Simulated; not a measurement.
Results of a calculation; reference values are marked as such.
All-electron atom: the rhenium ion Re3+ in [Xe] 4f13 5d5 (not the ground configuration).

Code: a radial shooting solver on a logarithmic mesh with Libxc functionals. Model: scalar-relativistic Kohn-Sham, PBEsol, spin-polarised, spherical densities, finite nucleus; open shells are filled with parallel spins first (spin-orbit coupling, left out, can overturn this in heavy ions); Fermi nuclear charge, rms radius 5.3698 fm.

Energy parts (Ry):
| part | energy |
|---|---|
| total | -33362.5053 |
| kinetic | 36851.8853 |
| electron-nucleus | -82375.6474 |
| Hartree | 12809.6793 |
| exchange-correlation | -648.4224 |

Orbitals (lengths in bohr, moments of r in powers of bohr; <r^-3> diverges for s and p1/2; r(90%) holds 90 % of the orbital's charge):
orbital,occ.,eigenvalue (Ry),<r>,r(90%),<r^-3>
1s down,1,-5266.238,0.01804,0.0329,-
1s up,1,-5266.238,0.01804,0.0329,-
2s up,1,-915.6913,0.07625,0.118,-
2s down,1,-915.6660,0.07625,0.118,-
2p up,3,-799.8066,0.06836,0.111,20790
2p down,3,-799.7863,0.06836,0.111,20790
3s up,1,-214.4593,0.1975,0.290,-
3s down,1,-214.4023,0.1975,0.290,-
3p up,3,-180.2748,0.1980,0.296,4658
3p down,3,-180.2165,0.1979,0.296,4660
3d up,5,-141.4291,0.1793,0.278,594.8
3d down,5,-141.3753,0.1793,0.278,595.0
4s up,1,-47.16788,0.4399,0.631,-
4s down,1,-47.06053,0.4400,0.631,-
4p up,3,-35.91960,0.4674,0.679,1098
4p down,3,-35.81604,0.4675,0.679,1097
4d up,5,-21.79610,0.4975,0.744,121.1
4d down,5,-21.69096,0.4974,0.744,121.0
5s up,1,-8.87357,1.022,1.46,-
5s down,1,-8.65676,1.015,1.45,-
4f up,7,-6.09881,0.5660,0.924,21.71
5p up,3,-5.98574,1.178,1.71,173.1
4f down,6,-5.97820,0.5634,0.917,21.80
5p down,3,-5.72681,1.169,1.70,178.0
5d up,5,-2.67652,1.609,2.42,11.08
5d down,0,-2.37916,1.623,2.47,11.19

The highest occupied level is 5d up at -36.416 eV. Spin moment in Bohr magnetons: 6. The electron density at the nucleus is 1.647e+06 e/bohr^3 (large components only). The spin density at the nucleus is -25.37 e/bohr^3 (1s -0.25, 2s -2.85, 3s -6.45, 4s 4.82, 5s -20.64).

Run time: the calculation behind this needed 0.27 s of wall time on one thread (processor not recorded).
